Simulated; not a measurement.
Reactions of C3H6OSi (`OC#CC[SiH3]`).

Calculated with an electronic-structure code (gas phase, PBE0-D4/def2-TZVP geometries, no zero-point term in ΔE). CBS: MP2 limit from def2 TZ/QZ plus the TZ coupled-cluster correction, frozen cores. This one scheme is used for every species. Each species was taken in one conformer, which may not be the lowest.

Order these by ΔE at CCSD(T)/CBS, lowest first. (Estimate.)
A. `OC#CC[SiH3]` → `C=C1[SiH2]C1O`
B. `OC#CC[SiH3]` + `OC(O)=S` → `OC(=S)OC[SiH3]` + `C#CO`
C. `OC#CC[SiH3]` → `COC#C[SiH3]`
D. `OC#CC[SiH3]` + H₂ → `C#CC[SiH3]` + H₂O
E. `OC#CC[SiH3]` + CH₄ → `CC#CC[SiH3]` + H₂O
F. `OC#CC[SiH3]` → `[SiH3]C1=CCO1`
G. `OC#CC[SiH3]` + `NCF` → `FCNC[SiH3]` + `C#CO`
H. `OC#CC[SiH3]` → `C=C=C(O)[SiH3]`

D (-131.2 kJ/mol), E (-81.9 kJ/mol), H (-29.5 kJ/mol), F (-14.8 kJ/mol), C (+4.8 kJ/mol), G (+54.1 kJ/mol), B (+73.7 kJ/mol), A (+82.8 kJ/mol).

Largest T1 diagnostic: 0.023, for `C=C1[SiH2]C1O`.

Wall-clock times of runs on species here: PBE0-D4/def2-TZVP vibrational analysis (11 runs), 0.15 s to 6.8 min each. They ran on 2 to 4 threads of various AMD EPYC, Arm Neoverse and Intel Xeon processors (where recorded). Some shared hosts; development build.
